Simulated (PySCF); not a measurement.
Identify the unknown among the candidates.

All candidates are C5H7F3.

| technique | computed result |
| --- | --- |
| 1H NMR | chemical shifts (computed TMS as zero) by class: 6.54 (1 H), 6.15 (1 H), 5.16 (2 H), 2.08 (3 H) ppm [GIAO PBE0/pcSseg-1] |
| Rotational structure | rotational constants A, B, C: 3.626, 1.116, 1.016 GHz [GFN2-xTB] |
| NMR, other nuclei | isotropic shieldings of nuclei other than C and H, by class: 304 (2 F), 421 (1 F) ppm [GIAO PBE0/pcSseg-1] |
| 13C NMR | chemical shifts (computed TMS as zero) by class: 156.6 (1 C), 123.0 (1 C), 118.6 (1 C), 87.9 (1 C), 14.5 (1 C) ppm [GIAO PBE0/pcSseg-1] |
| Dipole | 1.45 D [PBE0/pcSseg-1] |

Gas-phase values; electronic properties from PySCF, density fitting. Levels stand in brackets. The structure is a single GFN2-xTB conformer in the gas phase; no vibrational or solvent corrections. Each NMR value is the plain mean over a class of atoms that symmetry, rotation or inversion makes alike.

**Question.** Which candidate is it?
A. `C=CCCC(F)(F)F`
B. `C/C(=C\C(F)F)CF`
C. `FC(F)C1(F)CCC1`

**Answer.** B. It is `C/C(=C\C(F)F)CF`. Numbering: `[CH3:1]/[C:2](=[CH:3]\[CH:4]([F:5])[F:6])[CH2:7][F:8]`. Its formula, C5H7F3, gives 1 degree of unsaturation: 0 rings and 1 π bond in the structure found. 5 carbons fall into 5 classes; from least to most shielded: fully substituted alkene carbon [C2] (156.6 ppm), alkene CH carbon [C3] (123.0 ppm), CHF2 carbon [C4] (118.6 ppm), sp3 C–F carbon [C7] (87.9 ppm), allylic carbon [C1] (14.5 ppm). Hydrogen classes from least to most shielded: 1 H on a CHF2 carbon, C4 (6.54 ppm), 1 H on an alkene CH carbon, C3 (6.15 ppm), 2 H on an sp3 C–F carbon, C7 (5.16 ppm), 3 H on an allylic carbon, C1 (2.08 ppm, a mean of values up to 1.8 ppm apart in this geometry). The other shieldings belong to: 304 ppm, fluorine of a CF2 group [F5/F6]; 421 ppm, alkyl fluorine [F8]. By its constants the optimised geometry is an asymmetric top.

The others, at the same levels:
- `FC(F)C1(F)CCC1` fails: it has 4 carbon classes against 5; its computed 13C shifts are 121.7 (1 C), 96.4 (1 C), 30.2 (2 C), 11.7 (1 C) ppm, 1H shifts are 6.16 (1 H), 2.63 (2 H), 2.47 (2 H), 1.91 (1 H), 1.69 (1 H) ppm and rotational constant A is 2.782 GHz (against 3.626 GHz).
- `C=CCCC(F)(F)F` fails: its computed 13C shifts are 145.1 (1 C), 135.7 (1 C), 123.7 (1 C), 39.8 (1 C), 33.5 (1 C) ppm, 1H shifts are 6.05 (1 H), 5.58 (1 H), 5.39 (1 H), 2.43 (2 H), 2.07 (2 H) ppm and rotational constant A is 4.641 GHz (against 3.626 GHz).

Each candidate is one conformer, not necessarily the lowest. Dipoles, sizes and rotational constants follow the conformer. The torsions of the flexible species, by atom-mapped SMILES:
- `[CH3:1]/[C:2](=[CH:3]\[CH:4]([F:5])[F:6])[CH2:7][F:8]`: C2–C3–C4–F5 -55°, C1–C2–C7–F8 177°
- `[F:1][CH:2]([F:3])[C:4]1([F:5])[CH2:6][CH2:7][CH2:8]1`: F1–C2–C4–F5 -77°
- `[CH2:1]=[CH:2][CH2:3][CH2:4][C:5]([F:6])([F:7])[F:8]`: C1–C2–C3–C4 -119°, C2–C3–C4–C5 180°, C3–C4–C5–F6 61°

Timing: 5 timed runs behind this (inputs of 15 atoms) took 13 to 42 s of wall time each (median 34 s), on one thread of Arm Neoverse V1 or Arm Neoverse V2 (where recorded). Some hosts were shared with other jobs.
